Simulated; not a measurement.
`O[SiH2]C[TeH]` + `NBO` → `NB(O)[TeH]` + `C[SiH2]O`  (formal exchange of groups at a Te–C bond)

Gas-phase electronic energies from the program, PBE0-D4/def2-TZVP geometries. CCSD(T)/CBS adds triple-zeta CCSD(T) − MP2 to the extrapolated MP2 energy (def2 sets, frozen cores). This one scheme is used for every species. def2 core potentials past Kr. For Te outer-core shells are correlated without core-valence functions, which leaves a few kJ/mol of doubt a bond. Each species was taken in one conformer, which may not be the lowest.

```json
{"species": "`O[SiH2]C[TeH]`", "CCSD/CBS(def2) energy (Eh)": "-673.65609"}
{"species": "`NBO`", "CCSD/CBS(def2) energy (Eh)": "-157.15369"}
{"species": "`NB(O)[TeH]`", "CCSD/CBS(def2) energy (Eh)": "-424.88127"}
{"species": "`C[SiH2]O`", "CCSD/CBS(def2) energy (Eh)": "-405.94979"}
```

Q: Work out ΔE.

A: ΔE = (-424.88127) + (-405.94979) − (-673.65609) − (-157.15369) = -0.02128 Eh = -0.58 eV. CCSD(T)/CBS gives -0.56 eV.

Largest T1 diagnostic among the species: 0.012.

In def2-TZVPP, CCSD(T) changes the Hartree–Fock value by +0.10 eV (the triples alone add +0.02 eV) and MP2 changes it by +0.09 eV. The D4 term adds +0.04 eV with B3LYP and +0.02 eV with PBE0; it sums over pairs of atoms, weighted by their polarisabilities, and B3LYP, whose exchange is more repulsive, gets the larger term.

B3LYP here is the variant with VWN-RPA as its local correlation; programs differ in this.

Wall-clock times of runs on species here (7 to 10 atoms): PBE0-D4/def2-TZVPP single point (4 runs), 1.8 to 2.8 s each on 2 to 4 threads; PBE0-D4/def2-TZVP vibrational analysis (3 runs), 62 s to 2.1 min each on 2 threads. They ran on AMD EPYC 7R43 or Arm Neoverse V2 (where recorded). Some hosts were shared, so the times are rough. The program was a development build.
